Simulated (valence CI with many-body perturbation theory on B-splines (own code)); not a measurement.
Questions on Fl75+

Computed by relativistic CI+MBPT: three valence electrons over a frozen Dirac-Fock core [Kr], radial functions for each j: 7 s, 7 p, 8 d, 6 f, 4 g, 1 h, with the one-electron correlation potential Σ1 (screened to all orders), the two-electron term Σ2, the three-electron term Σ3, Breit, model QED; selected single and double excitations, second order for the rest, scaled by the run's own slope (own B-spline code, finite nucleus).

No measured spectrum was set against this ion. As an estimate, large intervals hold to a few tenths of a per cent, small ones and those within an open d or f shell to about a per cent. Excitations out of the core, of the other parity, are not computed and may begin above about 258 eV (a cautious bound); beyond it only levels of the ground parity were kept, without lifetimes. The start configuration was taken from a lighter ion of the sequence.

Levels are named by their leading jj configuration (3d3/2^4 stands for four electrons in 3d with j = 3/2), which in mixed levels can hold well under half, so a name can repeat and another be missing.

Rates and lifetimes use the calculated energies. Strong lines usually hold to 10 to 20 %, long lifetimes can be off by a factor of two.

Problem. What is the ground level?

Solution. (4d3/2^3) J=3/2, composition 44 % 4d³ ²D + 37 % 4d³ ⁴F + 13 % 4d³ ²P, g = 0.766.

Problem. How well does LS coupling describe the low levels?

Solution. Among the lowest 16 levels the leading LS term, summed over configurations, holds 59 % on average. For single configurations the figures are 59 % in LS and 100 % in jj coupling. Terms mix most in the J = 3/2 level at 1390.1 × 10³ cm⁻¹, where the leading one holds 38 %.

Problem. What is the ionisation energy?

Solution. 5985.3 eV.

Time and hardware: the calculation behind this took 27 s on one thread of Intel Xeon at 2.3 GHz. The host was shared, so the time is rough.
